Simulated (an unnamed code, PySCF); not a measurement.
B3LYP/LANL2DZ with its ECPs against CCSD(T) for [NbH4]−. Each level is taken at its own relaxed geometries (PySCF for B3LYP/LANL2DZ with its ECPs; the unnamed code for the rest; where no basis is named, def2-TZVPD with def2 ECPs; no orbitals frozen; DFT functionals carry a dispersion term only where D3 is named; B3LYP without a tag has the VWN-RPA local term).

The structure compared is the lowest at CCSD(T) among those that both levels reach and that pass the checks made (modes over 15 cm⁻¹, clear bonding, no singlet with degenerate open orbitals and, where defined, T1 under 0.022 for singlets or 0.03 for open shells and <S²> within 0.1 of the pure value). Its geometry at B3LYP/LANL2DZ with its ECPs:

```xyz
5

Nb     0.0001     0.0004    -0.0007
H     -0.0167    -0.0016     1.8454
H      1.7462     0.0267    -0.6000
H     -0.8875     1.4951    -0.6235
H     -0.8413    -1.5207    -0.6223
```
Charge -1, spin multiplicity 3.

```csv
quantity,B3LYP/LANL2DZ with its ECPs,r2SCANh,CAM-B3LYP,MP2,CCSD(T)
mean Nb–H bond of the triplet (Å),1.846,1.835,1.845,1.826,___
highest mode of the triplet (cm⁻¹),1606,1633,1633,1683,___
harmonic zero-point energy of the triplet (kcal/mol),12.21,12.50,12.42,12.70,___
```

**Question.** Estimate the withheld CCSD(T) values from the levels shown.

**Answer.** 
- mean Nb–H bond of the triplet (Å), CCSD(T): 1.843
- highest mode of the triplet (cm⁻¹), CCSD(T): 1641
- harmonic zero-point energy of the triplet (kcal/mol), CCSD(T): 12.45

B3LYP/LANL2DZ with its ECPs − CCSD(T): mean Nb–H bond of the triplet (Å) +0.003; highest mode of the triplet (cm⁻¹) -35; harmonic zero-point energy of the triplet (kcal/mol) -0.24.

Open shells are unrestricted. CCSD(T) started from a stationary point reached with r2SCANh/def2-TZVPD with def2 ECPs; MP2 started from a stationary point reached with r2SCANh/def2-TZVPD with def2 ECPs. Only some starts were tried; other isomers or loose complexes may lie lower. Multiplicity 1 is left out (one determinant for a degenerate state at CCSD(T)). Modes are matched by rank, not by symmetry. The multiplicity alone is fixed; the levels may sit in different spatial states. 

CCSD(T) is a level with limits of its own, so these are differences from it and not errors. Differences are taken before rounding.
Like structures have the same bonds, angles within 12° and torsions within 30°; open shells and d-metal species must also agree within 0.045 Å and 12 % in the top mode, and such a diatomic may not be both longer by over 0.015 Å and stiffer by over 3 % at one level, to screen out the grossest mismatches of electronic state.
Spin–orbit coupling is left out, which matters for heavy atoms.
CCSD(T): Frozen orbitals beyond the core potentials: 0.
Bonds are judged by distance (1.2 times the sum of covalent radii, 1.32 for bridging hydrogen, 1.5 where pieces are held stiffly; atoms across a flat four-ring of two O, N, S or halogen bridges, and doubly bridged s-block atoms, are not joined).
